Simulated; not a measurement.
Results of a calculation; reference values are marked as such.
Charge is removed step by step from the 4f level of the americium ion Am32+, starting from [Kr] 4d10 4f14 5s2 5p1. Level of theory: scalar-relativistic Kohn-Sham, LDA (Slater exchange, Perdew-Wang correlation), spin-unpolarised, spherical densities, point nucleus (a radial shooting solver on a logarithmic mesh with Libxc functionals).

removed (e)	E - E(0) (eV)	eigenvalue (eV)	E minus straight line (eV)
0	0.000	-1344.3	0.000
0.25	337.99	-1360.7	-6.167
0.5	680.08	-1377.2	-8.234
0.75	1026.3	-1393.7	-6.184
1	1376.6	-1410.2	0.000

Removing the whole electron costs 1376.6 eV by Delta-SCF, against 1344.3 eV from minus the eigenvalue at the starting occupation. Slater's transition state (half an electron removed) gives 1377.2 eV. Integrating minus the eigenvalue over the occupation (Janak's theorem) gives 1377.2 eV. In this scalar-relativistic scheme the density is built from large components alone, so the theorem holds only approximately. The mean slope of the eigenvalue, de/dn, is 65.9 eV per electron.

Timing: 5 timed runs behind this needed 0.1 s of wall time each, on one thread (processor not recorded).
